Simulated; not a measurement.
The gradient vanishes at this geometry of [Ge(OH)3]+.

```xyz
7

Ge    -0.1549     0.0000    -0.0426
O      1.5747     0.0000    -0.1156
H      2.0807     0.0000     0.7233
O     -1.1255     1.4149    -0.1416
H     -0.6247     2.2589    -0.1411
O     -1.1255    -1.4149    -0.1416
H     -0.6247    -2.2589    -0.1411
```
Charge +1, spin multiplicity 1.

**Question.** Is this stationary point a minimum or a saddle point for PBE/def2-TZVP, restricted? Give the evidence from the Hessian.

**Answer.** First-order saddle, 332i cm⁻¹. Vibrational wavenumbers (cm⁻¹): 332i, 191, 210, 214, 371, 445, 689, 776, 802, 858, 922, 959, 3626, 3630, 3648. The lowest imaginary mode moves mainly H3. Stepping along it and relaxing lowers the energy by 0.136 eV: the bonds are kept, in a shape that is trigonal planar (that point against this one: another conformation, H–O–Ge–O torsions 0/180° against 7/96/177°), and the point group is then Cs (minimum). Another start of this set ends 0.079 eV lower than the final point (trigonal planar; that end against this one: sorted bond angles differing by up to 10°; C3h).
